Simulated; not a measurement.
input.yaml

```yaml
crystal:
  periodic: [false, false, false]
  atoms:
    - { symbol: C, position_ang: [0.10834, 1.73741, -1.61898] }
    - { symbol: C, position_ang: [0.19693, 0.94977, -0.71514] }
    - { symbol: Si, position_ang: [0.30066, -0.26784, 0.66117] }
    - { symbol: S, position_ang: [-1.19832, -1.75482, 0.19827] }
    - { symbol: H, position_ang: [0.02845, 2.41793, -2.41745] }
    - { symbol: H, position_ang: [-0.05793, 0.34846, 1.9349] }
    - { symbol: H, position_ang: [1.60058, -0.931, 0.68445] }
    - { symbol: H, position_ang: [-0.97871, -2.49991, 1.27278] }
basis:
  gaussian: { orbitals: "6-31G" }
hamiltonian:
  xc: pbe0
  dispersion: d4
relax:
  f_tol: 0.02
  max_steps: 50
```

Command:

```bash
$ dft run input.yaml --threads 1 --pin off --max-ram 2048MiB --backend cpu --events-out ev --progress --plain --runs-dir out
```

Hardware: 1 thread of Intel(R) Xeon(R) 6975P-C (Granite Rapids), on a shared host.

Problem. Roughly how long does this run take, and how much memory?

Solution. 10 s, with a peak of 0.16 GiB, for 6 ionic steps.
